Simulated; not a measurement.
Values are calculated unless marked as measured or tabulated.
Fr2+, configuration [Xe] 4f14 5d10 6p(up 2.5, down 2.5) 6s(up 1, down 1) (fractional occupations, a model configuration). Code: a radial shooting solver on a logarithmic mesh with Libxc functionals. Model: scalar-relativistic Kohn-Sham, PBEsol, spin-polarised, spherical densities, point nucleus.

Unscreened Slater integrals over Kohn-Sham orbitals (eV). They are taken over the spin-up orbitals.

\begin{tabular}{lr}
integral & value \\ \hline
F0(6p,6p) & 11.425 \\
F2(6p,6p) & 6.2591 \\
F0(6p,6s) & 12.501 \\
G1(6p,6s) & 7.8087 \\
F0(6p,5d) & 13.965 \\
F2(6p,5d) & 4.5759 \\
G1(6p,5d) & 1.5004 \\
G3(6p,5d) & 1.3724 \\
F0(6p,5p) & 14.301 \\
F2(6p,5p) & 3.7633 \\
G0(6p,5p) & 0.64234 \\
G2(6p,5p) & 0.87996 \\
F0(6s,6s) & 14.120 \\
F0(6s,5d) & 16.651 \\
G2(6s,5d) & 3.1075 \\
F0(6s,5p) & 17.211 \\
G1(6s,5p) & 1.4383 \\
F0(5d,5d) & 23.725 \\
F2(5d,5d) & 12.549 \\
F4(5d,5d) & 8.4884 \\
F0(5d,5p) & 25.859 \\
F2(5d,5p) & 13.386 \\
G1(5d,5p) & 16.560 \\
G3(5d,5p) & 10.397 \\
F0(5p,5p) & 28.840 \\
F2(5p,5p) & 15.579 \\
\end{tabular}

Derived for the open shells (J is the average intra-shell exchange parameter used in DFT+U). 6p: J = F2/5 = 1.252 eV.

Timing: the run behind this needed 3.7 s on one thread (processor not recorded).
